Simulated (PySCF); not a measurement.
Spectra and structures to be paired. Method: PySCF, TDDFT B3LYP/def2-SVPD, vertical, gas phase, core orbitals frozen in the response. Geometries: GFN2-xTB; one conformer of each isolated species. Triplets are in the Tamm–Dancoff approximation.

A. `CO[Si@@H](O[SiH3])[SiH2]Cl`
B. `[SiH3]O[SiH2]OC[SiH2]Cl`
C. `C[P@H](=S)CCC#N`
D. `O([Si@H](C)O[SiH2]Cl)[SiH3]`
E. `O([SiH2][SiH3])[Si@@H](O)CCl`

Lowest singlet levels (six at most, fewer where fewer were computed) with oscillator strengths:

1. 202 nm (f 0.020); 190 nm (f 0.022); 184 nm (f 0.019); 180 nm (f 0.003); 178 nm (f 0.011); 177 nm (f 0.011); T1 5.67 eV
2. 189 nm (f 0.004); 181 nm (f 0.032); 178 nm (f 0.011); 177 nm (f 0.003); 172 nm (f 0.004); 167 nm (f 0.005); T1 6.29 eV
3. 224 nm (f 0.003); 222 nm (f 0.008); 219 nm (f 0.016); 215 nm (f 0.046); 211 nm (f 0.025); 207 nm (f 0.053); T1 5.18 eV
4. 177 nm (f 0.000); 169 nm (f 0.008); 164 nm (f 0.003); 162 nm (f 0.002); 161 nm (f 0.015); 160 nm (f 0.005); T1 6.79 eV
5. 206 nm (f 0.010); 202 nm (f 0.018); 183 nm (f 0.000); 180 nm (f 0.004); 179 nm (f 0.007); 177 nm (f 0.011); T1 5.46 eV

Question: Match each spectrum to its molecule.

Answer: 1 = E, 2 = B, 3 = C, 4 = D, 5 = A.
- A: S1 at 6.01 eV, HOMO→LUMO (61%), HOMO→LUMO+1 (38%); Löwdin shares by element: HOMO silicon 35% or more, chlorine 19%, oxygen 12% or more (atoms not listed hold the other 34%); LUMO (one of a set within 0.03 eV) silicon 51% or more, hydrogen 18% or more (atoms not listed hold the other 31%); HOMO -7.67 and LUMO -0.69 eV.
- B: S1 at 6.57 eV, HOMO→LUMO (65%), HOMO→LUMO+1 (31%); Löwdin shares by element: HOMO oxygen 34% or more, carbon 21%, chlorine 14%, silicon 13% or more (atoms not listed hold the other 17%); LUMO silicon 37% or more, hydrogen 17% or more (atoms not listed hold the other 46%); HOMO -7.81 and LUMO -0.40 eV.
- C: S1 at 5.54 eV, HOMO→LUMO (35%), HOMO-1→LUMO+1 (27%), HOMO→LUMO+1 (20%); Löwdin shares by element: HOMO sulfur 74%, phosphorus 17%; LUMO carbon 38% or more, hydrogen 13% or more (atoms not listed hold the other 49%); HOMO -6.63 and LUMO -0.24 eV.
- D: S1 at 6.99 eV, HOMO→LUMO (95%); Löwdin shares by element: HOMO oxygen 22% or more, carbon 19%, silicon 15% or more, hydrogen 12% or more (atoms not listed hold the other 32%); LUMO silicon 47%, hydrogen 9% or more (atoms not listed hold the other 44%); HOMO -8.14 and LUMO -0.24 eV.
- E: S1 at 6.14 eV, HOMO→LUMO (90%); Löwdin shares by element: HOMO chlorine 31%, carbon 17%, oxygen 12% or more, silicon 10% or more (atoms not listed hold the other 30%); LUMO silicon 49% or more, hydrogen 15% or more (atoms not listed hold the other 37%); HOMO -7.76 and LUMO -0.77 eV.
A and E have S1 within 0.14 eV of each other; their strongest listed levels stand at 6.13 eV (f 0.018) and 6.54 eV (f 0.022).

Cost: 5 timed runs behind this (TDDFT B3LYP/def2-SVPD; inputs of 15 to 16 atoms) needed 70 to 98 s of wall time each (median 96 s), on one thread of Arm Neoverse N1 or Intel Xeon Platinum 8259CL (where recorded). Some hosts were shared with other jobs, which can slow a run.
